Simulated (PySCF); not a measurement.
Al(H)3(OMe2) (C2H9AlO), SMILES COC.[AlH3] (of its parts, which are bonded in the computed structure), neutral, multiplicity 1.

Geometry optimised at B3LYP-D3(BJ)/def2-SVP. The structure was generated by enumeration; whether it is a known compound was not checked.

The numbers are results of PySCF 2.14.0 with B3LYP-D3(BJ)/def2-SVP, not measurements.

Frequencies are harmonic and unscaled.

```csv
mode,ν (cm⁻¹),IR (km/mol),Raman (Å⁴/amu),depolarisation,moving atoms (share of kinetic energy)
1,81,0.8,0.2,0.75,"H 86 %, C 12 %"
2,106,2.0,0.9,0.72,"H 55 %, O 32 %"
3,191,0.0,0.1,0.75,H 98 %
4,223,2.3,0.8,0.75,"C 36 %, H 36 %, O 15 %, Al 12 %"
5,242,1.5,0.7,0.51,"H 74 %, O 13 %, C 9 %"
6,304,10.2,0.4,0.38,"Al 41 %, C 28 %, H 19 %, O 12 %"
7,467,29.2,1.7,0.06,"O 32 %, H 30 %, C 28 %, Al 9 %"
8,521,27.5,16.5,0.73,"H 86 %, O 9 %"
9,527,19.7,20.8,0.75,H 89 %
10,776,615.4,1.2,0.55,H 90 %
11,783,211.4,14.4,0.74,H 94 %
12,791,188.5,11.2,0.75,H 94 %
13,935,30.9,7.8,0.35,"C 51 %, O 26 %, H 23 %"
14,1099,78.4,7.5,0.75,"H 37 %, C 37 %, O 25 %"
15,1158,1.5,2.8,0.75,"H 81 %, C 18 %"
16,1183,73.7,1.3,0.75,"H 45 %, O 29 %, C 25 %"
17,1198,5.5,1.0,0.66,"H 72 %, C 18 %, O 10 %"
18,1275,4.7,4.9,0.40,"H 59 %, C 24 %, O 17 %"
19,1443,1.7,2.3,0.75,H 90 %
20,1461,7.9,17.5,0.75,H 96 %
21,1464,5.6,24.5,0.65,H 92 %
22,1466,11.3,10.3,0.75,H 96 %
23,1475,19.2,2.6,0.52,H 95 %
24,1491,5.8,10.1,0.75,H 91 %
25,1851,296.0,44.8,0.51,H 96 %
26,1870,314.4,40.3,0.75,H 95 %
27,1882,46.0,217.7,0.03,H 100 %
28,3025,19.4,2.3,0.75,H 97 %
29,3031,35.0,211.8,0.02,H 97 %
30,3115,37.3,113.0,0.69,"H 90 %, C 10 %"
31,3118,0.1,10.8,0.75,"H 90 %, C 10 %"
32,3174,0.4,32.5,0.75,"H 90 %, C 10 %"
33,3175,1.2,44.0,0.58,"H 90 %, C 10 %"
```
